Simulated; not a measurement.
The numbers below are computed, except where a source is named.
Effect of the nuclear size on the radium ion Ra3+, [Hg] 6p5. Code: a radial shooting solver on a logarithmic mesh with Libxc functionals. Model: Dirac Kohn-Sham, PBE, spin-unpolarised, spherical densities, finite nucleus; open shells fill j = l - 1/2 first; Fermi nuclear charge, rms radius 5.7211 fm. The rms radius is varied about that value; shifts are against it.

rms radius (fm),total energy shift (eV),density at nucleus (e/bohr^3),1s1/2 shift (meV),2s1/2 shift (meV),5p1/2 shift (meV),6s1/2 shift (meV),6p1/2 shift (meV),6p3/2 shift (meV),7s1/2 (empty) shift (meV)
5.0689,-52.7,4.717e+06,-20700,-3340,-0.371,-8.58,0.309,0.932,-1.89
5.2234,-40.5,4.645e+06,-15900,-2560,-0.286,-6.59,0.237,0.716,-1.45
5.7211,0,4.434e+06,0.000,0.000,0.000,0.000,0.000,0.000,0.000
5.9156,16.3,4.359e+06,6400,1030,0.118,2.65,-0.095,-0.289,0.585
6.4648,63.8,4.166e+06,25000,4040,0.468,10.4,-0.371,-1.13,2.29

Slopes of the eigenvalues against <r^2> in GHz/fm^2, as finite differences over the two radii next to the reference (eigenvalue slopes, not the field-shift constants of lines): 1s1/2 699000, 2s1/2 113000, 5p1/2 12.7, 6s1/2 290, 6p1/2 -10.4, 6p3/2 -31.5, 7s1/2 (empty) 63.9.

Time and hardware: 5 timed runs behind this took 0.2 s of wall time each, on one thread (processor not recorded).
